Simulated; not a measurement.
## Molecular dynamics of C3H6S2Si

Input:

```yaml
crystal:
  periodic: [false, false, false]
  atoms:
    - { symbol: Si, position_ang: [0.370315, -1.591827, 1.404448] }
    - { symbol: C, position_ang: [0.451127, -0.405076, 0.004327] }
    - { symbol: C, position_ang: [1.018995, 0.042532, -1.058018] }
    - { symbol: C, position_ang: [-0.20695, 0.782113, -0.665583] }
    - { symbol: S, position_ang: [-1.70422, 0.546003, -1.661102] }
    - { symbol: S, position_ang: [-0.076817, 2.399105, 0.145619] }
    - { symbol: H, position_ang: [-0.978962, -2.006242, 1.584355] }
    - { symbol: H, position_ang: [1.19031, -2.717349, 1.111575] }
    - { symbol: H, position_ang: [0.834819, -0.948588, 2.586173] }
    - { symbol: H, position_ang: [1.815336, -0.016486, -1.778627] }
    - { symbol: H, position_ang: [-2.557433, 0.749993, -0.660103] }
    - { symbol: H, position_ang: [-0.079521, 3.110724, -0.979063] }
basis:
  gaussian: { orbitals: STO-3G }
hamiltonian:
  xc: hf
md:
  timestep: 0.5
  n_steps: 400
  ensemble: nve
  temperature: 700.0
  initial_velocities: maxwell_boltzmann
  seed: 278319
```

Run as:

```bash
$ dft run input.yaml --threads 1 --pin off --max-ram 2048MiB --backend cpu --events-out ev --progress --plain --runs-dir out
```

It starts from a relaxed structure.

Output, in part (step lines, the closing report, with atoms numbered from 0):

```
md step     0: t =     0.00 fs  T =   700.0 K  F+E_penalty+E_count = -32315.02109735 eV  E_kin = 0.904820 eV  conserved = -32314.11627736 eV  (30 SCF iters)
md step     1: t =     0.50 fs  T =   690.5 K  F+E_penalty+E_count = -32315.00873365 eV  E_kin = 0.892602 eV  conserved = -32314.11613197 eV  (28 SCF iters)
md step     2: t =     1.00 fs  T =   663.9 K  F+E_penalty+E_count = -32314.97388143 eV  E_kin = 0.858187 eV  conserved = -32314.11569438 eV  (28 SCF iters)
md step     3: t =     1.50 fs  T =   625.4 K  F+E_penalty+E_count = -32314.92344456 eV  E_kin = 0.808341 eV  conserved = -32314.11510312 eV  (27 SCF iters)
md step     4: t =     2.00 fs  T =   581.9 K  F+E_penalty+E_count = -32314.86667844 eV  E_kin = 0.752113 eV  conserved = -32314.11456501 eV  (28 SCF iters)
md step     5: t =     2.50 fs  T =   539.8 K  F+E_penalty+E_count = -32314.81201592 eV  E_kin = 0.697760 eV  conserved = -32314.11425587 eV  (28 SCF iters)
md step     6: t =     3.00 fs  T =   503.0 K  F+E_penalty+E_count = -32314.76437259 eV  E_kin = 0.650137 eV  conserved = -32314.11423585 eV  (27 SCF iters)
md step     7: t =     3.50 fs  T =   471.8 K  F+E_penalty+E_count = -32314.72422234 eV  E_kin = 0.609795 eV  conserved = -32314.11442687 eV  (27 SCF iters)
[... lines left out ...]
md step   397: t =   198.50 fs  T =   174.5 K  F+E_penalty+E_count = -32314.33987303 eV  E_kin = 0.225600 eV  conserved = -32314.11427314 eV  (29 SCF iters)
md step   398: t =   199.00 fs  T =   178.0 K  F+E_penalty+E_count = -32314.34433404 eV  E_kin = 0.230098 eV  conserved = -32314.11423600 eV  (29 SCF iters)
md step   399: t =   199.50 fs  T =   186.8 K  F+E_penalty+E_count = -32314.35577431 eV  E_kin = 0.241521 eV  conserved = -32314.11425331 eV  (29 SCF iters)
md step   400: t =   200.00 fs  T =   200.9 K  F+E_penalty+E_count = -32314.37400033 eV  E_kin = 0.259677 eV  conserved = -32314.11432300 eV  (52 SCF iters)
Total energy: -32314.37400033 eV, -1187.5313410427 hartree
Atom 0 at     0.406144    -1.513019     1.456944 Å, force     0.621311    -0.014165    -1.559181 eV/Å
Atom 1 at     0.352173    -0.498939    -0.092283 Å, force     0.676205     1.784146    -0.794955 eV/Å
Atom 2 at     0.926823     0.061294    -1.127514 Å, force     1.016480    -1.890394     1.555787 eV/Å
Atom 3 at    -0.290994     0.758035    -0.677092 Å, force    -0.136936     1.065536     0.131479 eV/Å
Atom 4 at    -1.767184     0.512833    -1.760452 Å, force     0.474241     0.803019     0.619802 eV/Å
Atom 5 at     0.054681     2.387470     0.256088 Å, force    -1.223356    -1.289876    -1.453769 eV/Å
Atom 6 at    -0.211112    -2.745888     1.185602 Å, force    -1.030209    -0.221586     0.335782 eV/Å
Atom 7 at     1.719390    -1.919274     1.717184 Å, force     0.890085     0.223905     0.204122 eV/Å
Atom 8 at    -0.047425    -0.677789     2.489818 Å, force    -0.588410    -0.059549     0.541679 eV/Å
Atom 9 at     1.881644     0.064210    -1.669999 Å, force    -1.156732     0.262582    -0.080326 eV/Å
Atom 10 at    -2.723546     0.611885    -0.832236 Å, force     0.308504     0.030182     0.091378 eV/Å
Atom 11 at    -0.293611     3.249975    -0.725945 Å, force     0.148818    -0.693801     0.408203 eV/Å
Dipole moment:     0.032900    -0.169241     0.189707 e Å
```

The steps, from the saved trajectory:

| time (fs) | T (K) | potential energy less start (eV) | conserved less start (meV/atom) |
| --- | --- | --- | --- |
| 0.0 | 700 | 0.000 | 0.00 |
| 6.5 | 309 | 0.508 | 0.18 |
| 13.0 | 459 | 0.313 | 0.09 |
| 19.5 | 172 | 0.685 | 0.21 |
| 26.0 | 338 | 0.470 | 0.13 |
| 32.5 | 280 | 0.545 | 0.18 |
| 39.0 | 446 | 0.329 | 0.07 |
| 45.5 | 415 | 0.369 | 0.08 |
| 52.0 | 347 | 0.458 | 0.10 |
| 58.5 | 376 | 0.421 | 0.13 |
| 65.0 | 298 | 0.521 | 0.15 |
| 71.5 | 363 | 0.437 | 0.15 |
| 78.0 | 255 | 0.578 | 0.17 |
| 84.5 | 324 | 0.487 | 0.13 |
| 91.0 | 204 | 0.643 | 0.13 |
| 97.5 | 391 | 0.400 | 0.09 |
| 104.0 | 371 | 0.427 | 0.13 |
| 110.5 | 489 | 0.274 | 0.11 |
| 117.0 | 401 | 0.388 | 0.15 |
| 123.5 | 433 | 0.346 | 0.12 |
| 130.0 | 200 | 0.649 | 0.19 |
| 136.5 | 267 | 0.562 | 0.13 |
| 143.0 | 342 | 0.464 | 0.12 |
| 149.5 | 418 | 0.366 | 0.10 |
| 156.0 | 431 | 0.349 | 0.14 |
| 162.5 | 419 | 0.364 | 0.11 |
| 169.0 | 342 | 0.464 | 0.16 |
| 175.5 | 332 | 0.477 | 0.16 |
| 182.0 | 367 | 0.433 | 0.15 |
| 188.5 | 342 | 0.464 | 0.09 |
| 195.0 | 245 | 0.590 | 0.14 |

The run went to its last step. The conserved energy stayed within 0.22 meV per atom of its start (net change 0.16 meV per atom), so the integration is sound. The temperature averaged 0.51 of the 700 K drawn at the start: a run that starts near a minimum puts about half its kinetic energy into the potential. A run of 0.2 ps of so small a system gives no equilibrium averages. Limits of this set-up: minimal basis.

The same pairs are bonded in the first frame and the last. Pairs count as bonded within 1.25 times the sum of covalent radii (0.12 Å more for H–H).

Last frame:

```xyz
12
Properties=species:S:1:pos:R:3
Si 0.406 -1.513 1.457
C 0.352 -0.499 -0.092
C 0.927 0.061 -1.127
C -0.291 0.758 -0.677
S -1.767 0.513 -1.760
S 0.055 2.388 0.256
H -0.211 -2.746 1.186
H 1.719 -1.919 1.717
H -0.047 -0.678 2.490
H 1.882 0.064 -1.670
H -2.724 0.612 -0.832
H -0.294 3.250 -0.726
```

The run took 7.7 min on 1 thread of Intel(R) Xeon(R) Platinum 8375C CPU @ 2.90GHz (Ice Lake), with other jobs on the host, peak memory 0.13 GiB.
